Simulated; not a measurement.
Values are calculated unless marked as measured or tabulated.
Se4+, 30 electrons, occupied as [Ne] 3s2 3p5 3d10 4s2 4p1 (not the ground configuration). Level of theory: Dirac Kohn-Sham, PW91, spin-unpolarised, spherical densities, finite nucleus; open shells are shared between the two j in proportion to 2j + 1; Fermi nuclear charge, rms radius 4.14 fm (a radial shooting solver on a logarithmic mesh with Libxc functionals).

Spin-orbit splittings of the eigenvalues, e(l+1/2) - e(l-1/2), with zeta = 2 splitting/(2l+1) and mean radii in bohr:

shell	occ.	splitting (eV)	zeta (eV)	<r> j=l-1/2	<r> j=l+1/2
2p	6	41.87	27.91	0.1684	0.1722
3p	5	6.043	4.029	0.5745	0.5845
3d	10	0.9552	0.3821	0.6014	0.6051
4p	1	0.7575	0.5050	1.704	1.727

Time and hardware: the calculation behind this took 0.13 s on one thread (processor not recorded).
